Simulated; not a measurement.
Reaction (formal hydrolysis of a Ga–B bond): `C[BH][Ga]([NH2])[OH]` + H₂O → `[NH2][Ga]([OH])[OH]` + `BC`

Gas-phase electronic energies from the program, PBE0-D4/def2-TZVP geometries. CCSD(T)/CBS adds triple-zeta CCSD(T) − MP2 to the extrapolated MP2 energy (def2 sets, frozen cores). This one scheme is used for every species. For Ga outer-core shells are correlated without core-valence functions, which leaves a few kJ/mol of doubt a bond. Scalar relativity is left out up to krypton. One conformer a species, not always the lowest.

| species | CCSD(T)/CBS(def2) energy (Eh) |
| --- | --- |
| `C[BH][Ga]([NH2])[OH]` | -2120.92031 |
| H₂O | -76.37941 |
| `[NH2][Ga]([OH])[OH]` | -2131.48969 |
| `BC` | -65.83255 |

**Question.** Work out ΔE.

**Answer.** ΔE = (-2131.48969) + (-65.83255) − (-2120.92031) − (-76.37941) = -0.02252 Eh = -14.1 kcal/mol.

Largest T1 diagnostic among the species: 0.013.

From BLYP to BHLYP (50 % exact exchange), in def2-TZVPP and without D4, ΔE moves by −2.4 kcal/mol. The D4 term adds +1.2 kcal/mol with B3LYP and +0.7 kcal/mol with PBE0; it sums over pairs of atoms, weighted by their polarisabilities, and B3LYP, whose exchange is more repulsive, gets the larger term.

B3LYP here is the variant with VWN-RPA as its local correlation; programs differ in this.

Wall-clock times of runs on species here (3 to 12 atoms): PBE0-D4/def2-TZVPP single point (4 runs), 0.2 to 5.5 s each on 2 to 4 threads; PBE0-D4/def2-TZVP vibrational analysis (4 runs), 0.8 to 74 s each on 2 to 4 threads, plus one NVIDIA H100 GPU for one of the runs. The processor was AMD EPYC 7R13 (where recorded). Some hosts and some GPUs were shared, and the program was a development build.
